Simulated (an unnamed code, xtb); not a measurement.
# Relative energy of two conformers of C2H9B3

Structure a is `BCBCB`, a singlet and structure b is `BCBCB`, a singlet. Both are isolated molecules in the gas phase, relaxed with BLYP-D3(BJ)/def2-SVP.

a (Å):

```
atom    x (Å)    y (Å)    z (Å)
   C  -0.0569   1.3363   0.2525
   C   0.6390   0.0778  -2.1181
   B  -1.2673   0.7557   1.0493
   B  -0.2905   1.0375  -1.2790
   B  -0.2077  -1.1604  -2.5509
   H  -1.1375  -0.2130   1.7705
   H  -2.3718   1.2447   0.9258
   H  -0.1700   2.4474   0.3029
   H   0.9350   1.0082   0.6165
   H  -1.2420   1.5537  -1.8324
   H  -1.1182  -1.0316  -3.3438
   H   0.0003  -2.2595  -2.0777
   H   1.5890  -0.1693  -1.6078
   H   0.8118   0.6637  -3.0545
```

b (Å):

```xyz
14

C    -0.6165    0.8193    0.0203
C     0.6878   -0.2344    2.2234
B    -0.0294    2.1465   -0.5535
B     0.5721    0.0088    0.6686
B     0.4795   -1.7589    2.4838
H    -0.2556    3.2148   -0.0213
H     0.7030    2.1236   -1.5218
H    -0.8922    0.1938   -0.8639
H    -1.4688    0.9582    0.7124
H     1.4334   -0.4458   -0.0586
H    -0.5376   -2.1739    3.0025
H     1.3189   -2.5610    2.1281
H     0.0216    0.4252    2.8116
H     1.7673   -0.0290    2.4273
```

Question: Estimate which is lower in electronic energy at CCSD(T)/def2-SVP + ΔMP2/def2-TZVPP, and by roughly how much.

Answer: Too close to call at this level: CCSD(T)/def2-SVP + ΔMP2/def2-TZVPP gives E(b) − E(a) = −0.15 kcal/mol.

The same difference at several levels:

| level | geometry | E(b) − E(a) (kcal/mol) | departure from the last row (kcal/mol) | job, with rough time for the two |
| --- | --- | --- | --- | --- |
| BLYP-D3(BJ)/def2-SVP | BLYP-D3(BJ)/def2-SVP | −0.02 | +0.13 | optimisation, 66 s |
| HF/def2-SVP | BLYP-D3(BJ)/def2-SVP | −0.25 | −0.10 | part of the CCSD(T) run |
| MP2/def2-SVP | BLYP-D3(BJ)/def2-SVP | −0.20 | −0.05 | part of the CCSD(T) run |
| CCSD(T)/def2-SVP | BLYP-D3(BJ)/def2-SVP | −0.19 | −0.04 | single point |
| CCSD(T)/def2-SVP + ΔMP2/def2-TZVPP | BLYP-D3(BJ)/def2-SVP | −0.15 |  | single point, 45 s |

The largest departure from CCSD(T)/def2-SVP + ΔMP2/def2-TZVPP is that of BLYP-D3(BJ)/def2-SVP, 0.13 kcal/mol. Levels run at GFN2-xTB geometries aren't shown. The last row adds to CCSD(T) the change of the MP2 difference between the two basis sets, here +0.04 kcal/mol.

With harmonic frequencies from BLYP-D3(BJ)/def2-SVP (ideal gas, rigid rotor, one conformer each, 298.15 K, 1 atm): on the last row, ΔE + ΔZPE = −0.13 kcal/mol. A mode under 50 cm⁻¹ makes harmonic enthalpies and free energies unreliable, so none is given.

The correlated steps freeze 5 core orbitals. Run with the unnamed code; the last row on 2 threads of Arm Neoverse V1 on a shared host.

Hardware: 2 threads of Arm Neoverse V1. The machines were shared with other jobs. The unnamed code was a development build.
